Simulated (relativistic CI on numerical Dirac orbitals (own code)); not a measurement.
What each ingredient does to the levels of Mc³⁺

Base calculation: Dirac-Coulomb-Breit CI, orbitals from a KLI potential per configuration, model QED (radiative potential, 1s self-energy scaled to tabulated hydrogen-like ionisation energies up to Z = 110 and extrapolated), valence Slater integrals scaled by 0.85, P86 correlation energy added to each configuration.

CI space (outside the closed core [Rn] 5f14): 6d¹⁰7s², 6d¹⁰7s7p, 6d¹⁰7s7d, 6d⁹7s²7p, 6d¹⁰7s7f, 6d⁹7s²6f, 6d¹⁰7s8s, 6d¹⁰7s8p, 6d¹⁰7s6f, 6d⁹7s²8s, 6d¹⁰7p², 6d⁹7p³, 6d⁹6f7p², 6d¹⁰7d², 6d⁹7p7d², 6d⁹6f7d². Double excitations out of closed p, d and f shells are left out; levels of such configurations are missing from the list, as are those of other unlisted configurations, and high levels can miss mixing partners. These lack a partner that the ground configuration has and come out too high: 6d⁹7s²8s.

Variants: (1) self-excluded LDA correlation estimate; (2) valence Slater integrals scaled by 0.75; (3) non-relativistic limit. Shifts of the energy above 6d¹⁰7s² ¹S0, in cm⁻¹, for the lowest level and the first level of each name with at least 55 % of one term (blank where a level changes its place among those of its configuration and J or its character, or is not in the variant):

```
        Level      Base     Δ(1)     Δ(2)       Δ(3)
  6d¹⁰7s² ¹S0       0.0      0.0      0.0        0.0
6d¹⁰7s7p ³P°0   73565.6   -438.9  +1469.8   -31318.3
6d¹⁰7s7p ³P°1   81221.6   -433.1   +863.2   -38974.3
6d¹⁰7s7p ³P°2  143500.5   -407.0   +651.0  -101253.1
6d⁹7s²7p ³F°2  146634.5   -308.2   +868.9   +93519.9
6d⁹7s²7p ³F°4  178038.7   -281.7   -135.2   +62115.6
6d⁹7s²7p ³D°3  184244.1   -285.1   -912.9           
6d⁹7s²7p ¹P°1  185399.6   -280.9                    
  6d¹⁰7p² ³P0  190082.6   -619.8   -981.5   -80427.0
6d⁹7s²7p ³P°0  212862.7   -284.7    -27.8   +23890.0
 6d¹⁰7s8s ³S1  220683.7  +1919.9   -280.2   -75113.0
 6d¹⁰7s8s ¹S0  225570.5  +1944.8   -840.7   -75205.5
 6d¹⁰7s7d ¹D2  234295.3   +711.2   +101.6           
 6d¹⁰7s7d ³D1  235273.0  +1032.3   -385.5  -103496.0
```

For a near-neutral ion this model can misplace configurations by up to about 10,000 cm⁻¹ (more where the count of f electrons changes) and terms by 10 to 25 % of their spread. Rates follow the energies as ν³ (E1, M1) or ν⁵ (E2), so they and the lifetimes can be off by large factors. The fine structure of a lone outer electron comes out too small, for d and f at times inverted, and misplaced configurations move strength between like terms.

Ionisation energy from the two ground configurations alone: base 47.82 eV; self-excluded LDA correlation estimate 48.03 eV.

LS names give the leading component of a level, which can be under half, so a name can repeat, a term be missing and a line seem to break the LS rules.

Cost: 4 timed runs behind this needed 2.6 to 3.4 s of wall time each, on one thread of Arm Neoverse V1. The hosts were shared, so the times are rough.
